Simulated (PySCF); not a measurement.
A mixed set of molecules.

All values: PBE0/def2-SVPD (PySCF) at PBE0-D3(BJ)/def2-SVP geometries, gas phase, one conformer each. Core orbitals are frozen in the response; Δα² is half the sum of the squared differences of the principal polarisabilities.

**Question.** Rank by HOMO–LUMO gap, highest first.
A. `[BH3-][PH2+]c1ccccc1`
B. `[CH3][Zn][C](F)(F)F`
C. `[SiH3]OC=C=S`

**Answer.** B (7.37 eV), A (6.49 eV), C (3.32 eV).

**Question.** Rank by HOMO energy, highest first.
A. `C=C[SiH](C=C)C=C`
B. `[CH3][Zn][C](F)(F)F`
C. `[SiH3]OC=C=S`

**Answer.** C (-6.10 eV), A (-7.75 eV), B (-8.04 eV).

**Question.** Rank by vertical ionisation energy (ΔSCF), lowest first.
A. `C=C[SiH](C=C)C=C`
B. `[SiH3]OC=C=S`
C. `[BH3-][PH2+]C1=CC=CC=C1`

**Answer.** B (8.16 eV), C (9.30 eV), A (9.43 eV).

All values together:

```json
{"SMILES": "C=C[SiH](C=C)C=C", "formula": "C6H10Si", "μ (D)": "0.78", "HOMO (eV)": "-7.75", "LUMO (eV)": "-0.44", "α (Å³)": "14.64", "Δα (Å³)": "1.34", "electrons": "60", "α per electron (Å³)": "0.244", "ΔSCF removal energy (eV)": "9.43"}
{"SMILES": "[CH3][Zn][C](F)(F)F", "formula": "C2H3F3Zn", "μ (D)": "2.90", "HOMO (eV)": "-8.04", "LUMO (eV)": "-0.67", "α (Å³)": "7.74", "Δα (Å³)": "3.33", "electrons": "72", "α per electron (Å³)": "0.107", "ΔSCF removal energy (eV)": "–"}
{"SMILES": "[SiH3]OC=C=S", "formula": "C2H4OSSi", "μ (D)": "0.74", "HOMO (eV)": "-6.10", "LUMO (eV)": "-2.78", "α (Å³)": "11.42", "Δα (Å³)": "7.04", "electrons": "54", "α per electron (Å³)": "0.212", "ΔSCF removal energy (eV)": "8.16"}
{"SMILES": "[BH3-][PH2+]c1ccccc1", "formula": "C6H10BP", "μ (D)": "4.87", "HOMO (eV)": "-7.67", "LUMO (eV)": "-1.18", "α (Å³)": "16.96", "Δα (Å³)": "8.36", "electrons": "66", "α per electron (Å³)": "0.257", "ΔSCF removal energy (eV)": "9.30"}
```

Conformers: `[CH2:1]=[CH:2][SiH:3]([CH:4]=[CH2:5])[CH:6]=[CH2:7]` with C1–C2–Si3–C4 106°, C2–Si3–C4–C5 -13°, C2–Si3–C6–C7 107°; `[SiH3:1][O:2][CH:3]=[C:4]=[S:5]` with Si1–O2–C3–C4 0°; `[BH3-:1][PH2+:2][c:3]1[cH:4][cH:5][cH:6][cH:7][cH:8]1` with B1–P2–C3–C4 -88°.

A dash marks a removal energy that wasn't run or isn't settled.

Timing: 4 timed runs behind this (TDDFT PBE0/def2-SVPD; inputs of 9 to 18 atoms) needed 33 s to 4.2 min of wall time each, on one thread of Arm Neoverse V1 or Intel Xeon at 2.6 GHz (where recorded). Some hosts were shared with other jobs.
